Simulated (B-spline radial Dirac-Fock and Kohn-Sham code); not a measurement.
L3 emission of Bk²⁺

System: Bk²⁺, [Rn] 5f9, inside a Watson sphere of charge -2 and radius 1.8 Å (a model of the Madelung potential; inside it an electron's potential energy is raised by 16.0 eV).

Calculated with an atomic code on a B-spline grid, using independent-particle rates on relativistic LDA orbitals of the hole state (multipoles up to L = 3, Coulomb Auger matrix elements, transition energies from Dirac-Fock).

```
        line  multipole  energy (eV)  rate (s⁻¹)  share (%)
  Lℓ (L3-M1)         E1      12880.6    3.39e+14       4.88
       L3-M2         E2      13287.0    4.49e+12     0.0645
       L3-M3         E2      14449.5    4.11e+12     0.0591
 Lα2 (L3-M4)         E1      15079.4    5.27e+14       7.57
 Lα1 (L3-M5)         E1      15305.1    4.63e+15       66.5
 Lβ6 (L3-N1)         E1      17679.5    8.79e+13       1.26
Lβ15 (L3-N4)         E1      18475.1    1.08e+14       1.55
 Lβ2 (L3-N5)         E1      18531.7    9.94e+14       14.3
       L3-N6         E2      18921.9    1.71e+12     0.0246
       L3-N7         E2      18936.8    9.37e+12      0.135
 Lβ7 (L3-O1)         E1      19029.5    2.36e+13      0.340
       L3-O4         E1      19299.3    2.21e+13      0.318
 Lβ5 (L3-O5)         E1      19311.0    2.04e+14       2.94
       L3-P1         E1      19376.7    4.77e+12     0.0686
```

The listed lines hold 99.9 % of the radiative rate. The radiative width is 4.58 eV in the length form and 4.65 eV in the velocity form; the two differ because the transition energies are not eigenvalue differences of the potential that gave the orbitals.
